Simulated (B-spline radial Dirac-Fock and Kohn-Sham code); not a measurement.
Auger decay of the M4 hole in No⁺

System: No⁺, configuration 1s2 2s2 2p6 3s2 3p6 3d10 4s2 4p6 4d10 4f14 5s2 5p6 5d10 5f14 6s2 6p6 7s1.

Method: independent-particle rates on relativistic LDA orbitals of the hole state (multipoles up to L = 3, Coulomb Auger matrix elements, transition energies from Dirac-Fock). Computed with a radial finite-basis atomic code. Kinetic energies are configuration averages from the vacuum level; the two-hole energies are estimated from single-hole states.

```csv
transition,kinetic energy (eV),width (meV),share (%)
M4-M5O4,85.40,213,4.5
M4-M5O6,250.7,241,5.0
M4-N1N4,1728.9,123,2.6
M4-N2N4,1941.8,111,2.3
M4-N1N6,2229.4,84.4,1.8
M4-N3N4,2359.9,201,4.2
M4-N2N6,2438.9,75.2,1.6
M4-N4N4,2684.1,191,4.0
M4-N4N5,2757.9,367,7.7
M4-N4N6,3189.5,241,5.0
M4-N4N7,3205.9,279,5.8
M4-N5N6,3260.4,295,6.2
M4-N6N6,3688.5,293,6.1
M4-N4O5,3699.1,77.0,1.6
M4-N6N7,3707.5,832,17.4
M4-N6O7,4352.6,91.7,1.9
```

The listed channels hold 78 % of the non-radiative rate. Summed by principal shells, of 4.78 eV in all: MNN 68.1 %, MNO 19.0 %, MMO 10.7 %, MOO 1.4 %, MNP 0.6 %.
